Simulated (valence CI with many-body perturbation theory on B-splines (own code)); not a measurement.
# Questions on Db100+

Calculated by relativistic CI+MBPT: three valence electrons over a frozen Dirac-Fock core [He], radial functions for each j: 9 s, 9 p, 8 d, 6 f, 3 g, 1 h, with the one-electron correlation potential Σ1 (screened to all orders), the two-electron term Σ2, the three-electron term Σ3, Breit, model QED; selected single and double excitations, second order for the rest, scaled by the run's own slope (own B-spline code, finite nucleus).

The last digits are not significant, and no measured levels were compared; by estimate large intervals hold to a few tenths of a per cent, small ones and those within an open d or f shell to about a per cent.

Levels are named by their leading jj configuration (3d3/2^4 stands for four electrons in 3d with j = 3/2), which in mixed levels can hold well under half, so a name can repeat and another be missing.

Rates and lifetimes use the calculated energies. Strong lines usually hold to 10 to 20 %, long lifetimes can be off by a factor of two.

Q: What is the ground level?

A: (2s^2 2p1/2) J=1/2, composition 100 % 2s2 2p 2P°, g = 0.547.

Q: What is the ionisation energy?

A: 44514 eV; NIST lists 44500 ± 500 eV (theoretical).

Q: Where does the other parity begin?

A: At (2s 2p1/2^2) J=1/2, 503 eV.

Q: What are the static dipole polarisabilities of the lowest levels?

A: (2s^2 2p1/2) J=1/2 2.24e-05 bohr³, of which the core gives 3.39e-08.

Q: Name the longest-lived excited levels whose lifetime is computed, and their main decay.

A: (2s 2p1/2^2) J=1/2 at 503 eV lives 16.9 ps, mostly by E1 to (2s^2 2p1/2) J=1/2; (2s 2p1/2 2p3/2) J=5/2 at 8407 eV lives 10.0 ps, mostly by E2 to (2s 2p1/2^2) J=1/2.

Q: How well does LS coupling describe the low levels?

A: Among the lowest 20 levels the leading LS term, summed over configurations, holds 76 % on average. For single configurations the figures are 75 % in LS and 100 % in jj coupling. Terms mix most in the J = 1/2 level at 503 eV, where the leading one holds 46 %.

Q: Among levels below 29726 eV, which E1 lines absorb most strongly from the ground level?

A: to (2s^2 3d3/2) J=3/2 at 0.04382 nm, f = 0.426; to (2s 2p1/2 2p3/2) J=3/2 at 0.1452 nm, f = 0.347; to (2s 2p1/2 3p1/2) J=3/2 at 0.04739 nm, f = 0.184.

Timing: the run behind this took 10 s on one thread of Arm Neoverse V1. The host was shared with other jobs.
